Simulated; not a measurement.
`C[N]([SiH3])[ZnH]` → `N[CH2][Zn][SiH3]`  (isomerisation)

Calculated with an electronic-structure code (gas phase, PBE0-D4/def2-TZVP geometries, no zero-point term in ΔE). CCSD(T)/CBS is the MP2 limit (def2-TZVPP, def2-QZVPP) plus CCSD(T) − MP2 in def2-TZVPP, frozen cores. DFT in def2-TZVPP. Scalar relativity is left out up to krypton. One conformer a species, not always the lowest.

```tsv
level	ΔE (kJ/mol)
r2SCAN-D4	88.5
PBE	62.6
BLYP	71.7
CCSD(T)/def2-SVP	96.4
SCS-MP2/def2-TZVPP	110.7
CCSD(T)/def2-TZVPP	99.5
SCS-MP2/def2-QZVPP	109.0
HF/CBS(def2)	113.8
```

Question: What does CCSD(T)/CBS give? (Best estimate.)

Answer: the program gave: +94.8 kJ/mol. The listed levels differ from it by -6.3, -32.2, -23.1, 1.6, 15.9, 4.7, 14.2, 19.0 kJ/mol.

Largest T1 diagnostic among the species: 0.015.

From PBE to PBE0 (25 % exact exchange), in def2-TZVPP and without D4, ΔE moves by +10.6 kJ/mol. Leaving LDA and LC-ωPBE aside and taking each functional with its dispersion term where it has one, the values, not all of them listed here, spread over 34.1 kJ/mol, from PBE-D4 to BHLYP-D4. LDA lies +14.3 kJ/mol from PBE without D4. The D4 term adds +9.4 kJ/mol with B3LYP and +5.0 kJ/mol with PBE0; it sums over pairs of atoms, weighted by their polarisabilities, and B3LYP, whose exchange is more repulsive, gets the larger term.

CCSD(T)/CBS has its own doubt, a few kJ/mol, so smaller differences from it don't rank the levels.

B3LYP here is the variant with VWN-RPA as its local correlation; programs differ in this.

Wall times of runs on species here (11 atoms): LC-wPBE/def2-TZVPP single point (2 runs), 1.7 to 1.9 s each; PBE-D4/def2-TZVPP single point (2 runs), 1.6 to 3 s each; r2SCAN-D4/def2-TZVPP single point (2 runs), 2.6 to 5.5 s each; PBE0-D4/def2-TZVP vibrational analysis (2 runs), 85 to 91 s each. They ran on 4 threads of Intel Xeon 6985P-C or Intel Xeon Platinum 8259CL (where recorded). Some hosts were shared, and the program was a development build.
